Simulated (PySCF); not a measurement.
NO, charge +1, singlet, at a GFN2-xTB geometry (a state made from the parent by changing its charge); PySCF with PBE0/def2-SV(P).

The PySCF input:
```python
from pyscf import gto, scf, dft

mol = gto.M(
    atom='''
N    -0.00000000   -0.00000000   -0.56106207
O     0.00000000    0.00000000    0.49092931
''',
    basis='def2-sv(p)',
    charge=1,
    verbose=4,
)

mf = dft.RKS(mol)
mf.xc = 'pbe0'
mf.diis_space = 20
mf.kernel()
```

Q: What does PySCF print? Leave out banner, timings and long lists.

A: 
```
PySCF version 2.14.0

[INPUT] verbose = 4
[INPUT] num. atoms = 2
[INPUT] num. electrons = 14
[INPUT] charge = 1
[INPUT] spin (= nelec alpha-beta = 2S) = 0
[INPUT] symmetry False subgroup None
[INPUT] Mole.unit = angstrom
[INPUT] Symbol           X                Y                Z      unit          X                Y                Z       unit  Magmom
[INPUT]  1 N      0.000000000000   0.000000000000  -0.561062070000 AA    0.000000000000   0.000000000000  -1.060253651182 Bohr   0.0
[INPUT]  2 O      0.000000000000   0.000000000000   0.490929310000 AA    0.000000000000   0.000000000000   0.927721942422 Bohr   0.0

nuclear repulsion = 28.1693599157818
number of shells = 12
number of NR pGTOs = 48
number of NR cGTOs = 28
basis = def2-sv(p)
ecp = {}

******** <class 'pyscf.dft.rks.RKS'> ********
method = RKS
initial guess = minao
damping factor = 0
level_shift factor = 0
DIIS = <class 'pyscf.scf.diis.CDIIS'>
diis_start_cycle = 1
diis_space = 20
diis_damp = 0
SCF conv_tol = 1e-09
SCF conv_tol_grad = None
SCF max_cycles = 50
direct_scf = True
direct_scf_tol = 1e-13
XC library pyscf.dft.libxc version 7.1.2
    S. Lehtola, C. Steigemann, M. J. T. Oliveira, and M. A. L. Marques,  SoftwareX 7, 1–5 (2018)
XC functionals = pbe0
    C. Adamo and V. Barone,  J. Chem. Phys. 110, 6158 (1999)
    M. Ernzerhof and G. E. Scuseria,  J. Chem. Phys. 110, 5029 (1999)
radial grids:
    Treutler-Ahlrichs [JCP 102, 346 (1995); DOI:10.1063/1.469408] (M4) radial grids

becke partition: Becke, JCP 88, 2547 (1988); DOI:10.1063/1.454033
pruning grids: <function nwchem_prune>
grids dens level: 3
symmetrized grids: False
atomic radii adjust function: <function treutler_atomic_radii_adjust>
small_rho_cutoff = 0
Set gradient conv threshold to 3.16228e-05
Initial guess from minao.
tot grids = 27984
init E= -130.087537517484
  HOMO = -0.467771053678287  LUMO = -0.0926451637025267  gap/eV = 10.20770
cycle= 1 E= -129.220798189193  delta_E= 0.867  |g|= 0.585  |ddm|= 1.83
  HOMO = -1.01153742243699  LUMO = -0.563979336148044  gap/eV = 12.17868
cycle= 2 E= -129.061796022466  delta_E= 0.159  |g|= 1.16  |ddm|= 1.01
  HOMO = -0.963856073937449  LUMO = -0.525388220138122  gap/eV = 11.93132
cycle= 3 E= -129.286665985565  delta_E= -0.225  |g|= 0.226  |ddm|= 0.659
  HOMO = -0.932851307357978  LUMO = -0.482801490158282  gap/eV = 12.24648
cycle= 4 E= -129.295345356496  delta_E= -0.00868  |g|= 0.00309  |ddm|= 0.124
  HOMO = -0.933291557013532  LUMO = -0.481865929207506  gap/eV = 12.28392
cycle= 5 E= -129.295347147195  delta_E= -1.79e-06  |g|= 0.00082  |ddm|= 0.00392
  HOMO = -0.933044478263408  LUMO = -0.481698489384501  gap/eV = 12.28175
cycle= 6 E= -129.295347261666  delta_E= -1.14e-07  |g|= 6.39e-05  |ddm|= 0.00068
  HOMO = -0.933055446588119  LUMO = -0.481714473545712  gap/eV = 12.28161
cycle= 7 E= -129.2953472624  delta_E= -7.34e-10  |g|= 2.61e-06  |ddm|= 4.38e-05
  HOMO = -0.933056118170817  LUMO = -0.481715011839773  gap/eV = 12.28162
Extra cycle  E= -129.295347262399  delta_E= 1.31e-12  |g|= 3.87e-06  |ddm|= 3.51e-06
converged SCF energy = -129.295347262399
```
